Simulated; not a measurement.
Species: B IV. Configuration: [He].

Calculated with a radial shooting solver on a logarithmic mesh with Libxc functionals: scalar-relativistic Kohn-Sham, LDA (Slater exchange, Perdew-Wang correlation), spin-polarised, spherical densities, finite nucleus; Fermi nuclear charge, rms radius 2.406 fm.

Energy parts (eV):
part                     energy
total                  -591.823
kinetic                 589.167
electron-nucleus      -1265.707
Hartree                 156.290
exchange-correlation    -71.573

Orbitals (lengths in bohr, moments of r in powers of bohr):
orbital,occ.,eigenvalue (eV),<1/r>,<r>,<r^4>
1s,2,-229.1933,4.651,0.3285,0.05574
2s,0,-41.0047,0.9638,1.529,12.89
2p,0,-36.1245,0.9088,1.401,11.13

The highest occupied level is 1s at -229.19 eV. The electron density at the nucleus is 69.39 e/bohr^3 (large components only).

Cost: the run behind this took 0.04 s (wall time) on one thread (processor not recorded).
